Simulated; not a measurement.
The numbers below are computed, except where a source is named.
Tl6+, 75 electrons, occupied as [Xe] 4f14 5d6 6s1 (not the ground configuration).

Level of theory: scalar-relativistic Kohn-Sham, PBE, spin-polarised, spherical densities, finite nucleus; open shells are filled with parallel spins first (spin-orbit coupling, left out, can overturn this in heavy ions); Fermi nuclear charge, rms radius 5.4759 fm (a radial shooting solver on a logarithmic mesh with Libxc functionals).

Energy parts (eV):
part                       energy
total                  -550502.80
kinetic                 619692.44
electron-nucleus      -1365939.26
Hartree                 205954.06
exchange-correlation    -10210.04

Orbitals (lengths in bohr, moments of r in powers of bohr):
orbital  occ.  eigenvalue (eV)      <r>       <r^4>
1s up       1        -85671.10  0.01632   3.759e-07
1s down     1        -85671.06  0.01632   3.759e-07
2s up       1        -15329.66  0.06876  0.00005452
2s down     1        -15329.18  0.06876  0.00005451
2p up       3        -13202.63  0.06235  0.00004488
2p down     3        -13202.23  0.06235  0.00004488
3s up       1        -3727.534   0.1776    0.001960
3s down     1        -3727.324   0.1776    0.001960
3p up       3        -3114.986   0.1793    0.002175
3p down     3        -3114.755   0.1792    0.002175
3d up       5        -2479.170   0.1624    0.001670
3d down     5        -2478.803   0.1624    0.001670
4s up       1        -901.4636   0.3916     0.04314
4s down     1        -900.9754   0.3916     0.04312
4p up       3        -700.5096   0.4175     0.05784
4p down     3        -700.0459   0.4174     0.05775
4d up       5        -464.6216   0.4396     0.07842
4d down     5        -464.0780   0.4393     0.07806
4f up       7        -203.5279   0.4665      0.1339
4f down     7        -202.8157   0.4650      0.1308
5s up       1        -219.1635   0.8679       1.008
5s down     1        -216.1286   0.8634      0.9888
5p up       3        -163.0377   0.9811       1.692
5p down     3        -159.3787   0.9760       1.664
5d up       5         -97.7552    1.211       4.218
5d down     1         -93.5566    1.211       4.271
6s up       1         -76.0325    1.862       20.47
6s down     0         -72.7213    1.885       21.42

The highest occupied level is 6s up at -76.033 eV. Spin moment in Bohr magnetons: 5. Summed over all electrons, <r^2> = 30.01 bohr^2, which gives a Langevin (diamagnetic) susceptibility term of -23.8 x 10^-6 cm^3/mol.

The run behind this needed 0.6 s (wall time) on one thread (processor not recorded).
